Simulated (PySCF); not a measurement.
C5H11N2 (SMILES CC(=[N])NC(C)C), doublet, geometry from GFN2-xTB; PySCF with B3LYP/3-21G.

Input for PySCF:
```python
from pyscf import gto, scf, dft

mol = gto.M(
    atom='''
C     2.52053885    0.33792324   -0.06367454
C     1.01094804    0.51675136    0.02962590
N     0.48818427    1.60319175   -0.26758630
N     0.36924892   -0.60447615    0.51935189
C    -1.05881923   -0.78343700    0.31234033
C    -1.78238925    0.48986400    0.71984461
C    -1.36770784   -1.15069773   -1.14274027
H     2.90102736    0.01279331    0.90239090
H     2.75101405   -0.41236668   -0.81853121
H     2.98506536    1.27939751   -0.34022362
H     0.91042796   -1.45648415    0.47809992
H    -1.36118781   -1.61303565    0.96580416
H    -1.25301579    1.32446333    0.22332963
H    -1.72317346    0.64776736    1.79318627
H    -2.82046876    0.47592435    0.40332855
H    -2.43021824   -1.33876376   -1.26971066
H    -1.07627696   -0.32876980   -1.79302978
H    -0.82064958   -2.04435836   -1.43937929
''',
    basis='3-21g',
    spin=1,
    verbose=4,
)

mf = dft.UKS(mol)
mf.xc = 'b3lyp'
mf.kernel()
mf.analyze()
```

The log (banner, timings and long lists left out):

```
PySCF version 2.14.0

[INPUT] verbose = 4
[INPUT] num. atoms = 18
[INPUT] num. electrons = 55
[INPUT] charge = 0
[INPUT] spin (= nelec alpha-beta = 2S) = 1
[INPUT] symmetry False subgroup None
[INPUT] Mole.unit = angstrom
[INPUT] Symbol           X                Y                Z      unit          X                Y                Z       unit  Magmom
[...]
nuclear repulsion = 314.474774451487
number of shells = 57
number of NR pGTOs = 138
number of NR cGTOs = 85
basis = 3-21g
ecp = {}

******** <class 'pyscf.dft.uks.UKS'> ********
method = UKS
initial guess = minao
damping factor = 0
level_shift factor = 0
DIIS = <class 'pyscf.scf.diis.CDIIS'>
diis_start_cycle = 1
diis_space = 8
diis_damp = 0
SCF conv_tol = 1e-09
SCF conv_tol_grad = None
SCF max_cycles = 50
direct_scf = True
direct_scf_tol = 1e-13
number electrons alpha = 28  beta = 27
XC library pyscf.dft.libxc version 7.1.2
    S. Lehtola, C. Steigemann, M. J. T. Oliveira, and M. A. L. Marques,  SoftwareX 7, 1–5 (2018)
XC functionals = b3lyp
    P. J. Stephens, F. J. Devlin, C. F. Chabalowski, and M. J. Frisch,  J. Phys. Chem. 98, 11623 (1994)
radial grids:
    Treutler-Ahlrichs [JCP 102, 346 (1995); DOI:10.1063/1.469408] (M4) radial grids

becke partition: Becke, JCP 88, 2547 (1988); DOI:10.1063/1.454033
pruning grids: <function nwchem_prune>
grids dens level: 3
symmetrized grids: False
atomic radii adjust function: <function treutler_atomic_radii_adjust>
small_rho_cutoff = 0
Set gradient conv threshold to 3.16228e-05
tot grids = 206288
init E= -305.465161045702

cycle= 1 E= -304.85065149586  delta_E= 0.615  |g|= 0.345  |ddm|= 2.86
cycle= 2 E= -304.786089579656  delta_E= 0.0646  |g|= 0.522  |ddm|= 0.955
cycle= 3 E= -304.912069116468  delta_E= -0.126  |g|= 0.127  |ddm|= 0.674
cycle= 4 E= -304.919246225852  delta_E= -0.00718  |g|= 0.0335  |ddm|= 0.148
cycle= 5 E= -304.919848281766  delta_E= -0.000602  |g|= 0.0107  |ddm|= 0.0608
cycle= 6 E= -304.919927634731  delta_E= -7.94e-05  |g|= 0.00357  |ddm|= 0.0161
cycle= 7 E= -304.919948767161  delta_E= -2.11e-05  |g|= 0.00177  |ddm|= 0.0103
cycle= 8 E= -304.919954701685  delta_E= -5.93e-06  |g|= 0.000744  |ddm|= 0.00573
cycle= 9 E= -304.919956381223  delta_E= -1.68e-06  |g|= 0.000176  |ddm|= 0.00384
cycle= 10 E= -304.919956475836  delta_E= -9.46e-08  |g|= 7.67e-05  |ddm|= 0.00095
cycle= 11 E= -304.919956480701  delta_E= -4.87e-09  |g|= 3.47e-05  |ddm|= 0.000181
cycle= 12 E= -304.919956481567  delta_E= -8.65e-10  |g|= 1.32e-05  |ddm|= 6.61e-05
Extra cycle  E= -304.919956481502  delta_E= 6.41e-11  |g|= 2.12e-05  |ddm|= 3.97e-05
converged SCF energy = -304.919956481502  <S^2> = 0.75710766  2S+1 = 2.0070951
**** SCF Summaries ****
Total Energy =                        -304.919956481502425
Nuclear Repulsion Energy =             314.474774451487463
One-electron Energy =                -1033.797322397054586
Two-electron Energy =                  414.402591464064756
Two-electron Coulomb Energy =          459.399895248463110
DFT Exchange-Correlation Energy =      -44.997303784398369
**** MO energy ****
                             alpha | beta                alpha | beta
[...]
To work with the spin densities directly, `use mulliken_meta_spin()` only printing them here.

 ** Mulliken spin pop alpha/beta on meta-lowdin orthogonal AOs **
 ** Mulliken Spin Density (per AO)  **
spin_pop of  0 C 1s       -0.00000
spin_pop of  0 C 2s        0.01692
spin_pop of  0 C 3s        0.00020
spin_pop of  0 C 2px       0.05873
spin_pop of  0 C 2py       0.00889
spin_pop of  0 C 2pz       0.00298
spin_pop of  0 C 3px       0.00006
spin_pop of  0 C 3py       0.00004
spin_pop of  0 C 3pz      -0.00001
spin_pop of  1 C 1s        0.00000
spin_pop of  1 C 2s       -0.01206
spin_pop of  1 C 3s        0.00011
spin_pop of  1 C 2px      -0.02228
spin_pop of  1 C 2py      -0.01664
spin_pop of  1 C 2pz      -0.04472
spin_pop of  1 C 3px       0.00162
spin_pop of  1 C 3py       0.00058
spin_pop of  1 C 3pz       0.00023
spin_pop of  2 N 1s       -0.00001
spin_pop of  2 N 2s        0.01498
spin_pop of  2 N 3s       -0.00043
spin_pop of  2 N 2px       0.69736
spin_pop of  2 N 2py       0.10787
spin_pop of  2 N 2pz       0.09327
spin_pop of  2 N 3px       0.00163
spin_pop of  2 N 3py       0.00014
spin_pop of  2 N 3pz       0.00000
spin_pop of  3 N 1s       -0.00000
spin_pop of  3 N 2s        0.00803
spin_pop of  3 N 3s        0.00011
spin_pop of  3 N 2px       0.01110
spin_pop of  3 N 2py       0.02372
spin_pop of  3 N 2pz      -0.00148
spin_pop of  3 N 3px       0.00021
spin_pop of  3 N 3py       0.00007
spin_pop of  3 N 3pz      -0.00017
spin_pop of  4 C 1s        0.00000
spin_pop of  4 C 2s       -0.00102
spin_pop of  4 C 3s        0.00001
spin_pop of  4 C 2px      -0.00059
spin_pop of  4 C 2py      -0.00132
spin_pop of  4 C 2pz      -0.00026
spin_pop of  4 C 3px       0.00003
spin_pop of  4 C 3py       0.00009
spin_pop of  4 C 3pz      -0.00000
spin_pop of  5 C 1s       -0.00000
spin_pop of  5 C 2s        0.00753
spin_pop of  5 C 3s        0.00002
spin_pop of  5 C 2px       0.01000
spin_pop of  5 C 2py       0.03401
spin_pop of  5 C 2pz       0.01120
spin_pop of  5 C 3px       0.00014
spin_pop of  5 C 3py       0.00012
spin_pop of  5 C 3pz      -0.00000
spin_pop of  6 C 1s       -0.00000
spin_pop of  6 C 2s       -0.00015
spin_pop of  6 C 3s       -0.00000
spin_pop of  6 C 2px       0.00002
spin_pop of  6 C 2py       0.00003
spin_pop of  6 C 2pz       0.00008
spin_pop of  6 C 3px      -0.00000
spin_pop of  6 C 3py       0.00001
spin_pop of  6 C 3pz      -0.00000
spin_pop of  7 H 1s        0.00007
spin_pop of  7 H 2s        0.00005
spin_pop of  8 H 1s       -0.00166
spin_pop of  8 H 2s        0.00010
spin_pop of  9 H 1s       -0.00375
spin_pop of  9 H 2s        0.00091
spin_pop of  10 H 1s        0.00066
spin_pop of  10 H 2s       -0.00000
spin_pop of  11 H 1s        0.00534
spin_pop of  11 H 2s        0.00005
spin_pop of  12 H 1s       -0.01463
spin_pop of  12 H 2s        0.00117
spin_pop of  13 H 1s       -0.00127
spin_pop of  13 H 2s        0.00006
spin_pop of  14 H 1s        0.00223
spin_pop of  14 H 2s        0.00004
spin_pop of  15 H 1s       -0.00005
spin_pop of  15 H 2s       -0.00001
spin_pop of  16 H 1s       -0.00026
spin_pop of  16 H 2s        0.00005
spin_pop of  17 H 1s       -0.00004
spin_pop of  17 H 2s       -0.00002
 ** Mulliken Spin Density (per atom)  **
spin density of  0 C =      0.08781
spin density of  1 C =     -0.09315
spin density of  2 N =      0.91480
spin density of  3 N =      0.04158
spin density of  4 C =     -0.00305
spin density of  5 C =      0.06301
spin density of  6 C =     -0.00002
spin density of  7 H =      0.00012
spin density of  8 H =     -0.00157
spin density of  9 H =     -0.00285
spin density of  10 H =      0.00066
spin density of  11 H =      0.00539
spin density of  12 H =     -0.01346
spin density of  13 H =     -0.00121
spin density of  14 H =      0.00227
spin density of  15 H =     -0.00006
spin density of  16 H =     -0.00021
spin density of  17 H =     -0.00006
 ** Mulliken pop alpha/beta on meta-lowdin orthogonal AOs **
 ** Mulliken pop       alpha | beta **
In total            28.00000 | 27.00000
 ** Mulliken atomic charges   ( Nelec_alpha | Nelec_beta ) **
charge of  0C =     -0.29857  (     3.19319      3.10538 )
charge of  1C =      0.16815  (     2.86935      2.96250 )
charge of  2N =     -0.27085  (     4.09283      3.17802 )
charge of  3N =     -0.29026  (     3.66592      3.62434 )
charge of  4C =      0.04646  (     2.97524      2.97829 )
charge of  5C =     -0.30326  (     3.18314      3.12013 )
charge of  6C =     -0.30025  (     3.15012      3.15013 )
charge of  7H =      0.11371  (     0.44321      0.44309 )
charge of  8H =      0.10845  (     0.44499      0.44656 )
charge of  9H =      0.12153  (     0.43781      0.44066 )
charge of  10H =      0.20387  (     0.39840      0.39774 )
charge of  11H =      0.09331  (     0.45604      0.45065 )
charge of  12H =      0.12400  (     0.43127      0.44473 )
charge of  13H =      0.09919  (     0.44980      0.45101 )
charge of  14H =      0.09567  (     0.45330      0.45103 )
charge of  15H =      0.09720  (     0.45137      0.45143 )
charge of  16H =      0.10407  (     0.44786      0.44807 )
charge of  17H =      0.08760  (     0.45617      0.45623 )
Dipole moment(X, Y, Z, Debye):  0.99184, -3.22343,  0.12437
```
